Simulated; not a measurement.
The numbers below are computed, except where a source is named.
Species: Fr3+. Configuration: [Hg] 6p4 (the NIST ground configuration). Code: a radial shooting solver on a logarithmic mesh with Libxc functionals. Model: Dirac Kohn-Sham, LDA (Slater exchange, VWN5 correlation), spin-unpolarised, spherical densities, finite nucleus; open shells fill j = l - 1/2 first; Fermi nuclear charge, rms radius 5.6951 fm.

Normalised radial functions P(r) = r R(r) (large component), r in bohr:

```
   r/bohr * 5d3/2, o 6p3/2 (the largest magnitude, 1.12, reaches the edge; | marks zero, & curves that meet)
 0.002561                             &
 0.003443                             &
 0.004629                             &
 0.006223                             *o
 0.008434                             *o
  0.01134                             *o
  0.01524                             |*o
   0.0205                             |* o
  0.02756                             | *o
  0.03705                             |  o*
  0.05021                             | o   *
  0.06751                             o        *
  0.09076                          o  |         *
    0.122                        o    |       *
   0.1641                           o *
   0.2206                   *         |  o
   0.2989              *              |      o
   0.4019                      *      |  o
   0.5404                       o     |        *
   0.7265                   o         |                       *
   0.9768                           o |                          *
    1.324                             |          o       *
     1.78                             |        *         o
    2.393                             |  *             o
    3.217                             *        o
    4.325                             *  o
    5.815                             &
```

5d3/2: eigenvalue -87.636 eV, 2 radial nodes at r = 0.166, 0.463 bohr, <r> = 1.01 bohr, 90 % of the charge inside 1.49 bohr. 6p3/2: eigenvalue -35.297 eV, 4 radial nodes at r = 0.0667, 0.188, 0.439, 1.03 bohr, <r> = 2.14 bohr, 90 % of the charge inside 3.06 bohr.

The run behind this needed 0.14 s (wall time) on one thread (processor not recorded).
